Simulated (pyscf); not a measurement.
Single points on ωB97X-D3(BJ)/def2-SVP structures (PySCF, gas phase). Singlets are restricted, triplets unrestricted.

Singlet (Å):
```xyz
7

Si     0.2127     0.3245    -0.1060
S     -0.9389    -0.5118     1.5001
Pb    -3.0983    -1.1804     0.4271
Cl    -2.5380    -0.4657    -1.8798
H      0.4958    -0.6820    -1.1619
H     -0.4436     1.5254    -0.6852
H      1.5003     0.7370     0.5229
```

Triplet (Å):
```xyz
7

Si    -0.5935    -0.0612    -1.7583
S     -1.7185     1.5711    -0.9050
Pb    -0.6076     1.5795     1.5965
Cl     0.8403     2.4718    -0.4077
H      0.1355     0.4074    -2.9630
H     -1.6130    -1.0744    -2.1585
H      0.3233    -0.6521    -0.7510
```

### Question
For these two minima of H₃Si–S–Pb:–Cl, which spin state lies lower at ωB97X-D3(BJ)/def2-TZVP, and by how much (electronic energies)?

### Answer
The singlet, by 58.0 kcal/mol. Zero-point energy shifts E(triplet) − E(singlet) by -0.3 kcal/mol. The 7 functionals that were run give +52.3 (M06-2X) to +58.0 kcal/mol (ωB97X-D3(BJ)/def2-TZVP). Other isomers of H₃Si–S–Pb:–Cl [singlet] were not searched in full and may lie lower. 

E(triplet) − E(singlet) by level (kcal/mol):

```csv
level,gap
ωB97X-D3(BJ)/def2-TZVP,+58.0
PBE/def2-TZVP,+53.1
r²SCAN/def2-TZVP,+52.4
B3LYP-D3(BJ)/def2-TZVP,+53.2
PBE0-D3(BJ)/def2-TZVP,+53.7
M06-2X/def2-TZVP,+52.3
ωB97M-D3(BJ)/def2-TZVP,+55.6
HF/def2-TZVP,+44.7
```

The triplet is the lowest one reached from the SCF start used. Elements past Kr carry the def2 core potentials, without spin-orbit coupling.
